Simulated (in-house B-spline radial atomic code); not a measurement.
Ionisation energies with and without relativity, with size and susceptibility from the Dirac run. Dirac energy differences include first-order Breit, QED and recoil terms. NIST's values go from ground level to ground level; the uncertainty of those that are theory runs from under 0.1 % in few-electron ions to several per cent in heavy many-electron ones. Computed with an all-electron radial atomic-structure program (B-spline basis): non-relativistic Hartree-Fock and Dirac-Hartree-Fock, averages of the configuration (point nuclei without relativity, finite nuclei with it).

For ions that NIST doesn't list, the configuration is carried over from the isoelectronic series.

| ion | configuration | configuration after | ionisation non-relativistic (eV) | ionisation Dirac Breit and QED (eV) | tabulated value (eV) | radius at density 0.001 (bohr) | diamagnetic susceptibility (10⁻⁶ cm³/mol) |
| --- | --- | --- | --- | --- | --- | --- | --- |
| N4+ | [He] 2s1 | 1s2 | 97.71 | 97.76 | 97.8901 | 2.147 | -1.1316 |
| Mn4+ | [Ar] 3d3 | [Ar] 3d2 | 70.27 | 69.93 | 72.41 | 2.498 | -8.6691 |
| Ni4+ | [Ar] 3d6 | [Ar] 3d5 | 78.54 | 78.10 | 76.06 | 2.419 | -8.6128 |
| Nb4+ | [Kr] 4d1 | [Ar] 3d10 4s2 4p6 | 49.93 | 49.37 | 50.5728 | 2.998 | -16.598 |
| Cd4+ | [Kr] 4d8 | [Kr] 4d7 | 70.60 | 69.77 | 67.9 | 2.829 | -18.061 |
| Es4+ | [Rn] 5f9 | [Rn] 5f8 | 66.26 | 55.80 | 54.1 | 3.19 | -35.5 |
| Cn4+ | [Rn] 5f14 6d6 7s2 | [Rn] 5f14 6d5 7s2 | - | 61.15 | - | 3.539 | -41.933 |

Run times: 27 timed runs behind this needed 0.01 to 2.1 s of wall time each (median 0.28 s), on one thread (processor not recorded).
